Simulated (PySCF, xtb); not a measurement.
Si(I)2(Me)(OH) (CH4I2OSi), SMILES O[Si](C)(I)I. Other conformers were not sampled.

Harmonic wavenumbers (cm⁻¹) from GFN2-xTB (xtb) at its own minimum, in rising order: 72, 113, 129, 161, 173, 196, 219, 334, 448, 724, 760, 828, 834, 944, 1382, 1470, 1474, 3029, 3038, 3050, 3663.

Task: What does PySCF with B3LYP-D3(BJ)/def2-SVP give at its own minimum? (Estimate from the structure and the level; the computed values follow.)

Result: 83, 133, 162, 181, 187, 212, 297, 318, 402, 714, 772, 802, 846, 930, 1270, 1421, 1424, 3040, 3140, 3153, 3861. Paired by order, the mean absolute difference is 45 cm⁻¹ and the zero-point energies are 32.9 and 33.4 kcal/mol.
